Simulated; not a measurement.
CH3Cl2Si, charge +1, singlet, at a GFN2-xTB geometry (a state made from the parent by changing its charge); CASSCF(2,2)/STO-3G.

Input for the program:
Input:
```yaml
crystal:
  periodic: [false, false, false]
  atoms:
    - {symbol: C, position_ang: [-2.07814890, -0.50496965, 0.01699818]}
    - {symbol: Si, position_ang: [-0.25351002, -0.06569968, 0.00060308]}
    - {symbol: Cl, position_ang: [1.09591487, -1.47176341, -0.00434729]}
    - {symbol: Cl, position_ang: [0.28297339, 1.80842910, -0.00660110]}
    - {symbol: H, position_ang: [-2.54263987, -0.24672193, 0.97188308]}
    - {symbol: H, position_ang: [-2.24839110, -1.57065844, -0.14780349]}
    - {symbol: H, position_ang: [-2.63203576, 0.04367733, -0.74838923]}
basis:
  gaussian:
    orbitals: STO-3G
hamiltonian:
  xc: hf
total_charge: 1
magnetization: {spin_polarized: false}
correlation: {active_space: {window: {electrons: 2, orbitals: 2}}}
```

Question: Write the output that the program gives for this input, abridged.

Answer: 
```
Functional definition: HF
398 factors; integrals over basis functions are off by at most 2.0e-5 eV
mean field evaluation 1: about -33569.5320 eV, gradient 2.5e1 eV
mean field evaluation 2: about -33569.5792 eV, gradient 2.5e1 eV
mean field evaluation 4: about -33572.6785 eV, gradient 9.8e-1 eV
mean field evaluation 8: about -33572.6845 eV, gradient 1.1e-2 eV
mean field -33572.68445553 eV, -1233.7733973579 hartree, gradient 8.2e-6 eV, S^2 0.000000; 0 other end points of the search recorded, 0 dependent functions left out
reference -33572.68445553 eV, -1233.7733973579 hartree; 28, 28 occupied and 7, 7 virtual orbitals, 398 factors
state -33573.04932540 eV, -1233.7868060782 hartree
Total energy: -33573.04932540 eV, -1233.7868060782 hartree
```
